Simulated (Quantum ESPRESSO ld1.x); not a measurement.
All-electron atom: Po III in [Hg] 6p1 5f1 (not the ground configuration).

Calculated with ld1.x of Quantum ESPRESSO 7.5: Dirac Kohn-Sham, BLYP, spin-unpolarised, spherical densities, point nucleus; open shells fill j = l - 1/2 first.

Energy parts (eV):
| part | energy |
|---|---|
| total | -605382 |
| kinetic | 711634 |
| electron-nucleus | -1536168 |
| Hartree | 230243 |
| exchange-correlation | -11091 |

Orbitals (lengths in bohr, moments of r in powers of bohr; <r^-3> diverges for s and p1/2):
orbital  occ.  eigenvalue (eV)  <r^-3>      <r>      <r^2>
1s1/2       2         -93144.4       -  0.01553  0.0003352
2s1/2       2         -16812.5       -  0.06464   0.005014
2p1/2       2         -16159.4       -  0.05291   0.003516
2p3/2       4         -13701.6   25480  0.06208   0.004694
3s1/2       2         -4095.62       -   0.1681    0.03247
3p1/2       2         -3800.69       -   0.1587    0.02944
3p3/2       4         -3248.50    6077   0.1754    0.03573
3d3/2       4         -2767.85    1070   0.1521    0.02715
3d5/2       6         -2651.28   863.8   0.1571    0.02885
4s1/2       2         -968.462       -   0.3698     0.1546
4p1/2       2         -839.743       -   0.3704     0.1562
4p3/2       4         -702.712    1516   0.4053     0.1867
4d3/2       4         -494.034   244.1   0.4079     0.1921
4d5/2       6         -468.476   192.3   0.4190     0.2025
4f5/2       6         -197.039   43.53   0.4261     0.2162
4f7/2       8         -191.059   41.15   0.4321     0.2222
5s1/2       2         -192.464       -   0.8094     0.7338
5p1/2       2         -147.135       -   0.8587     0.8304
5p3/2       4         -119.885   297.8   0.9462      1.008
5d3/2       4         -56.0477   34.06    1.146      1.508
5d5/2       6         -52.5649   26.23    1.184      1.610
5f5/2       1          -6.5635  0.2523    4.325      22.45
5f7/2       0          -6.5344  0.2330    4.366      22.83
6s1/2       2         -36.2385       -    1.955      4.278
6p1/2       1         -25.6585       -    2.265      5.771
6p3/2       0         -22.2715   36.65    2.511      7.081

The highest occupied level is 5f5/2 at -6.563 eV. The configuration is held as typed, so some empty levels lie below it. The density falls to 0.001 e/bohr^3 at r = 4.36 bohr. Summed over all electrons, <r^2> = 66.64 bohr^2, which gives a Langevin (diamagnetic) susceptibility term of -52.8 x 10^-6 cm^3/mol.

The run behind this took 1.2 s of wall time on one thread (processor not recorded).
